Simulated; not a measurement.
Trial structure: Al2F2, start arrangement: cis-bent.

```xyz
4

Al    -0.7743     0.0000    -1.2100
Al    -0.7743     0.0000     1.2100
F      0.7743     0.0000    -2.1000
F      0.7743     0.0000     2.1000
```
Charge 0, spin multiplicity 1.

### Question
Describe the outcome of relaxing it with PBE0-D3(BJ)/def2-TZVP, restricted as run.

### Answer
After 9 energy evaluations the energy has fallen by 31.2 kcal/mol and it ends as a complex of AlF + AlF (closest contact Al1···Al2 3.4 Å). Against the start: No longer counted as bonds: Al1–Al2 (2.42 → 3.37 Å). The end point (C2v): saddle of order 2, 57i, 48i cm⁻¹. The lowest imaginary mode moves mainly F4, F3, Al2, Al1. The symmetry of the start probably held the run here.
Displaced along the imaginary mode, the structure relaxes by a further 1.43 kcal/mol and now the bonds are those of the previous point: planar, 2 bonds (2 Al with 1 neighbour, 2 F with 1 neighbour) (now against before: another conformation or arrangement). The end point (Cs): minimum.

Final geometry:
```xyz
4

Al    -0.8888     0.0000    -2.0365
Al    -0.5677     0.0000     1.2648
F      0.5420     0.0000    -1.1272
F      0.9145     0.0000     2.0158
```

Another start of this set ends 12.5 kcal/mol lower at this level (planar, 4 bonds (2 Al with 2 neighbours, 2 F with 2 neighbours); D2h). Bonds are judged by distance (1.2 times the sum of covalent radii, 1.32 for bridging hydrogen, 1.5 where pieces are held stiffly; atoms across a flat four-ring of two O, N, S or halogen bridges, and doubly bridged s-block atoms, are not joined).
